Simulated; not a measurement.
Isolated molecules relaxed with PBE0-D4/def2-TZVP; ΔE leaves out vibrations. CCSD(T)/CBS adds triple-zeta CCSD(T) − MP2 to the extrapolated MP2 energy (def2 sets, frozen cores). This one scheme is used for every species. DFT in def2-TZVPP. B3LYP here is the variant with VWN-RPA as its local correlation; programs differ in this. def2 core potentials past Kr. For Sb outer-core shells are correlated without core-valence functions, which leaves a few kJ/mol of doubt a bond. Each species was taken in one conformer, which may not be the lowest.

Reaction (ligand exchange at the Sb–O bond): `C[O][Sb]([SiH3])[Cl]` + `CCO` → `CC[O][Sb]([SiH3])[Cl]` + CH₃OH

Question: Is it downhill or uphill in electronic energy at CCSD(T)/CBS, and by how much? (An estimate is asked.)

Answer: The calculation gave: Downhill: ΔE = -3.0 kJ/mol.

Question: What do these levels give: revPBE-D4, PBE0-D4, B3LYP-D4, ωB97X-V, PBE-QIDH, BHLYP, RPA@PBE/def2-TZVPP, CCSD/def2-SVP, HF/def2-TZVPP, HF/def2-QZVPP, HF/CBS(def2), CCSD/CBS(def2)? (Best estimate.)

Answer: The calculation gave: revPBE-D4 -2.3, PBE0-D4 -1.7, B3LYP-D4 -2.6, ωB97X-V -1.2, PBE-QIDH -1.0, BHLYP 1.5, RPA@PBE/def2-TZVPP -2.8, CCSD/def2-SVP -3.3, HF/def2-TZVPP 2.2, HF/def2-QZVPP 2.3, HF/CBS(def2) 2.3, CCSD/CBS(def2) -2.0 kJ/mol.

Largest T1 diagnostic among the species: 0.014.

Leaving LDA and LC-ωPBE aside and taking each functional with its dispersion term where it has one, the values, not all of them listed here, spread over 2.5 kJ/mol, from BLYP-D4 to B2PLYP. The D4 term adds −4.4 kJ/mol with B3LYP and −2.8 kJ/mol with PBE0; it sums over pairs of atoms, weighted by their polarisabilities, and B3LYP, whose exchange is more repulsive, gets the larger term. In def2-TZVPP, CCSD(T) changes the Hartree–Fock value by −4.7 kJ/mol (the triples alone add −1.0 kJ/mol) and MP2 changes it by −5.5 kJ/mol.

Wall-clock times of runs on species here (6 to 14 atoms): BLYP-D4/def2-TZVPP single point (4 runs), 1.2 to 3 s each on 2 to 4 threads, plus one NVIDIA H100 GPU for one of the runs; CCSD(T)/def2-QZVPP single point, 87 s on 2 threads. They ran on AMD EPYC 7R13 or Intel Xeon Platinum 8488C (where recorded). Some hosts and some GPUs were shared, and the program was a development build.
